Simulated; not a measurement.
Ni(dadMe)Me2 (C6H14N2Ni) was relaxed with PBE-D4 (def2-SVP) in these states: charge +1 doublet, charge -1 doublet, neutral singlet, neutral triplet. The geometries follow in no particular order.

A:

```
atom    x (Å)    y (Å)    z (Å)
 Ni1  -0.6460   0.0972  -0.2032
  N2   0.4902  -1.2119   0.6765
  C3   0.0979  -2.1975   1.6528
  C4   1.7249  -1.2083   0.1575
  C5   2.0197  -0.1896  -0.7826
  N6   1.0048   0.6042  -1.1318
  C7   1.2302   1.7452  -1.9842
  H8  -0.2807  -1.7051   2.5752
  H9   0.9458  -2.8607   1.9345
 H10  -0.7294  -2.8364   1.2741
 H11   2.4702  -1.9718   0.4489
 H12   3.0331  -0.0612  -1.2068
 H13   2.2675   1.7754  -2.3862
 H14   0.5245   1.7453  -2.8433
 H15   1.0524   2.6940  -1.4287
 C16  -1.1382   1.8705   0.3867
 H17  -0.2087   2.3724   0.7221
 H18  -1.9143   1.9044   1.1729
 H19  -1.5200   2.3473  -0.5449
 C20  -2.3546  -0.6020   0.3159
 H21  -2.3723  -1.6449  -0.0790
 H22  -3.1905  -0.0313  -0.1410
 H23  -2.5068  -0.6353   1.4145
```

B:

```xyz
23

Ni    0.0633    0.5868    0.0575
N    -0.0097   -0.9981    1.1846
C     0.2790   -1.0739    2.6015
C    -0.1732   -2.1203    0.5166
C    -0.4051   -1.9603   -0.8927
N    -0.2936   -0.7287   -1.3392
C    -0.5876   -0.4616   -2.7313
H     1.2532   -0.5859    2.8083
H     0.3092   -2.1196    2.9765
H    -0.4810   -0.5030    3.1729
H    -0.1250   -3.1145    1.0002
H    -0.6710   -2.8103   -1.5492
H    -0.7951   -1.3879   -3.3090
H    -1.4696    0.2091   -2.7988
H     0.2542    0.0855   -3.2009
C     0.4991    2.0123   -1.1534
H     1.1924    1.5933   -1.9167
H     0.9699    2.9115   -0.7105
H    -0.4346    2.3382   -1.6657
C     0.1400    1.8522    1.5004
H    -0.5644    1.5131    2.2920
H    -0.1191    2.8952    1.2306
H     1.1687    1.8669    1.9265
```

C:

```
atom   x (Å)   y (Å)   z (Å)
 Ni1  -0.056  -0.141   0.725
  N2   1.124  -0.476  -0.850
  C3   2.572  -0.468  -0.850
  C4   0.446  -0.591  -1.951
  C5  -1.016  -0.537  -1.846
  N6  -1.495  -0.316  -0.662
  C7  -2.921  -0.237  -0.426
  H8   2.929   0.514  -0.474
  H9   2.992  -0.648  -1.860
 H10   2.947  -1.237  -0.146
 H11   0.940  -0.708  -2.935
 H12  -1.655  -0.671  -2.740
 H13  -3.520  -0.393  -1.345
 H14  -3.207  -0.994   0.335
 H15  -3.162   0.756   0.010
 C16  -0.529   1.610   1.376
 H17  -0.810   2.168   0.461
 H18   0.226   2.153   1.968
 H19  -1.418   1.365   1.998
 C20   1.223  -0.217   2.116
 H21   1.476  -1.301   2.000
 H22   0.783  -0.035   3.116
 H23   2.129   0.402   1.980
```

D:

Cartesian coordinates in Å:
```
Ni -0.1612 -0.5241 -0.2844
N -0.3607 0.3063 1.4667
C -0.9902 -0.2064 2.6490
C 0.1932 1.5404 1.5232
C 0.7974 1.9945 0.3449
N 0.7413 1.1503 -0.7127
C 1.4121 1.5401 -1.9189
H -2.0532 -0.4943 2.4668
H -0.9838 0.5341 3.4871
H -0.4956 -1.1358 3.0248
H 0.1514 2.1493 2.4490
H 1.2862 2.9866 0.2661
H 1.6779 2.6271 -1.9246
H 2.3641 0.9724 -2.0858
H 0.7887 1.3412 -2.8198
C 0.0453 -1.2058 -2.0784
H -0.4481 -0.5016 -2.7939
H -0.3670 -2.2196 -2.2862
H 1.1281 -1.2324 -2.3572
C -1.0345 -2.1519 0.2781
H -0.5082 -2.5695 1.1717
H -1.1026 -2.9738 -0.4708
H -2.0805 -1.9273 0.6053
```

Q: Judge from the bond lengths which geometry belongs to which state (an estimate).

A: A is the neutral triplet (C4–C5 1.417 Å, C5–N6 1.335 Å, Ni1–N6 1.961 Å); B is the neutral singlet (C4–C5 1.437 Å, C5–N6 1.315 Å, Ni1–N6 1.952 Å); C is the charge +1 doublet (C4–C5 1.467 Å, C5–N6 1.297 Å, Ni1–N6 2.007 Å); D is the charge -1 doublet (C4–C5 1.400 Å, C5–N6 1.354 Å, Ni1–N6 1.950 Å).

The restricted singlet is unstable towards broken spin symmetry in Hartree–Fock (as tested in another run); at PBE-D4/def2-SVP this wasn't settled. At PBE-D4/def2-SVP the highest occupied level of the relaxed charge -1 doublet lies above zero (up to 1.62 eV). By energy differences its removal costs 1.26 eV (each at its own geometry, to the charge 0 singlet, at PBE0-D4/def2-TZVP). At PBE0-D4/def2-TZVP a singlet lies 0.15 eV below the neutral triplet.

Cost: 4 timed runs behind this (PBE-D4/def2-SVP relaxation; inputs of 23 atoms) took 19 to 54 s of wall time each, on 4 threads of Intel Xeon 6975P-C. Launch command: `dft run in.yaml --threads 4 --pin off --events-out ev --progress --plain --max-ram 9574MiB`. The hosts were shared, so the times are rough. The program was a development build.
